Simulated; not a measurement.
Initial-state core-level shifts of the rutherfordium ion Rf3+ when its valence configuration changes from [Rn] 5f14 7s1. Calculated with a radial shooting solver on a logarithmic mesh with Libxc functionals: Dirac Kohn-Sham, LDA (Slater exchange, Perdew-Wang correlation), spin-unpolarised, spherical densities, finite nucleus; open shells fill j = l - 1/2 first; Fermi nuclear charge, rms radius 5.95 fm (estimated from 0.836 A^(1/3) + 0.57 fm). Shifts are changes of the shell-averaged eigenvalues in eV (positive: less bound); the change of the density at the nucleus, which sets a Mossbauer isomer shift, is in e/bohr^3, on a base of 1.711e+07.

5f13 7s1 7p1: 2p -10.105; 4s -10.495; 4d -10.466; 6s -7.631; density at nucleus +590
5f13.5 7s1.5: 2p -4.483; 4s -4.671; 4d -4.658; 6s -3.307; density at nucleus +652
5f13 7s2: 2p -9.097; 4s -9.479; 4d -9.450; 6s -6.640; density at nucleus +1354
5f13 6d1 7s1: 2p -6.606; 4s -7.060; 4d -7.030; 6s -4.261; density at nucleus +369
5f12 6d1 7s2: 2p -16.020; 4s -16.885; 4d -16.816; 6s -10.884; density at nucleus +1794
5f12 7s1 7p2: 2p -20.645; 4s -21.440; 4d -21.370; 6s -15.256; density at nucleus +1256
5f13.5 6d0.5 7s1: 2p -3.274; 4s -3.497; 4d -3.483; 6s -2.138; density at nucleus +182
5f12.5 7s0.5 7p2: 2p -15.809; 4s -16.405; 4d -16.357; 6s -11.921; density at nucleus +506
5f14 7p1: 2p -1.039; 4s -1.044; 4d -1.044; 6s -1.034; density at nucleus -713

Run times: 10 timed runs behind this took 0.22 to 0.35 s of wall time each (median 0.32 s), on one thread (processor not recorded).
